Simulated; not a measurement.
The same substitution along the group V, Nb, Ta.

Isolated molecules relaxed with PBE0-D4/def2-TZVP; ΔE leaves out vibrations. CBS: MP2 limit from def2 TZ/QZ plus the TZ coupled-cluster correction, frozen cores. This one scheme is used for every species. Functionals use def2-TZVPP. def2 core potentials past Kr. For Nb, Ta, V outer-core shells are correlated without core-valence functions, which leaves a few kJ/mol of doubt a bond. Scalar relativity is left out up to krypton. Each species was taken in one conformer, which may not be the lowest.

| reaction | ωB97M-V (kcal/mol) |
| --- | --- |
| `CC(C)(C)[N]=[V]([F])([F])[F]` + `[SiH3]N[SiH3]` → `CC(C)(C)N([SiH3])[SiH3]` + `[NH]=[V]([F])([F])[F]` | 15.1 |
| `CC(C)(C)[N]=[Nb]([F])([F])[F]` + `[SiH3]N[SiH3]` → `CC(C)(C)N([SiH3])[SiH3]` + `[NH]=[Nb]([F])([F])[F]` | 10.1 |
| `CC(C)(C)[N]=[Ta]([F])([F])[F]` + `[SiH3]N[SiH3]` → `CC(C)(C)N([SiH3])[SiH3]` + `[NH]=[Ta]([F])([F])[F]` | 8.5 |

**Question.** Give the CCSD(T)/CBS values in the same order. (Estimate.)

**Answer.** Computed: 18.0, 12.5, 10.4 kcal/mol.

Largest T1 diagnostic: 0.029, for `[NH]=[V]([F])([F])[F]`, so its coupled-cluster energy is less sure.

Wall-clock times of runs on species here: PBE0-D4/def2-TZVP vibrational analysis (3 runs), 55 s to 2.8 min each. They ran on 2 to 4 threads of Arm Neoverse V1 or Arm Neoverse V2 (where recorded). Some shared hosts; development build.
